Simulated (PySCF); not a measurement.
Isomers of CH8Si3. Gas-phase values, no solvent. One relaxed conformer stands for each flexible species; it need not be the lowest. Strings in code marks are SMILES.

The HOMO from two functionals at the same geometries (PBE0-D3(BJ)/def2-TZVP), both in PySCF: PBE-D3(BJ)/def2-TZVP and ωB97X-D3(BJ)/def2-TZVP. 

```
species                                          PBE-D3(BJ)/def2-TZVP (eV)  ωB97X-D3(BJ)/def2-TZVP (eV)
-----------------------------------------------  -------------------------  ---------------------------
`C=[Si]([SiH3])[SiH3]`                                               -5.72                        -8.83
`C[SiH2][SiH]=[SiH2]` (C–Si–Si–Si torsion 105°)                      -5.12                        -7.91
`C1[SiH2][SiH2][SiH2]1`                                              -6.15                        -9.40
`C[Si](=[SiH2])[SiH3]`                                               -4.92                        -7.72
`C/[SiH]=[SiH]\[SiH3]`                                               -4.95                        -7.75
`[SiH2]=[SiH]C[SiH3]` (Si–Si–C–Si torsion 71°)                       -5.04                        -7.81
```

Over these rows, drawn at random from the members with no instability flagged (it was tested for open shells, ions and some series alone), PBE minus ωB97X-D3(BJ): mean +2.92 eV, from +2.77 eV to +3.25 eV.
